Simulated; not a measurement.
Er2+, 66 electrons, occupied as [Xe] 4f10 6p2 (not the ground configuration). All-electron calculation, scalar-relativistic Kohn-Sham, BLYP, spin-unpolarised, spherical densities, finite nucleus; Fermi nuclear charge, rms radius 5.2516 fm. Program: a radial shooting solver on a logarithmic mesh with Libxc functionals.

Normalised radial functions P(r) = r R(r), r in bohr:

r,5p
0.0008573,0.0010
0.000998,0.0012
0.001162,0.0016
0.001353,0.0021
0.001587,0.0027
0.001848,0.0035
0.002151,0.0046
0.002504,0.0059
0.002915,0.0076
0.003394,0.0098
0.003951,0.0127
0.0046,0.0163
0.005355,0.0209
0.006284,0.0271
0.007315,0.0345
0.008516,0.0438
0.009914,0.0552
0.01154,0.0691
0.01344,0.0856
0.01564,0.1050
0.01821,0.1271
0.0212,0.1514
0.02488,0.1781
0.02896,0.2027
0.03372,0.2235
0.03925,0.2369
0.04569,0.2380
0.0532,0.2215
0.06193,0.1828
0.07209,0.1187
0.08393,0.0300
0.09849,-0.0829
0.1147,-0.1941
0.1335,-0.2879
0.1554,-0.3390
0.1809,-0.3238
0.2106,-0.2290
0.2452,-0.0606
0.2854,0.1512
0.3323,0.3546
0.3899,0.4919
0.4539,0.4959
0.5285,0.3556
0.6152,0.0914
0.7162,-0.2415
0.8338,-0.5706
0.9707,-0.8279
1.13,-0.9678
1.315,-0.9761
1.544,-0.8630
1.797,-0.6835
2.092,-0.4839
2.436,-0.3046
2.836,-0.1688
3.301,-0.0814
3.843,-0.0334
4.474,-0.0114
5.208,-0.0031
6.112,-0.0006
7.115,-0.0001
8.283,0.0000
9.643,0.0000
11.23,0.0000

5p: eigenvalue -54.826 eV, 3 radial nodes at r = 0.0878, 0.257, 0.643 bohr, <r> = 1.39 bohr, 90 % of the charge inside 2.03 bohr.

The calculation behind this took 0.15 s (wall time) on one thread (processor not recorded).
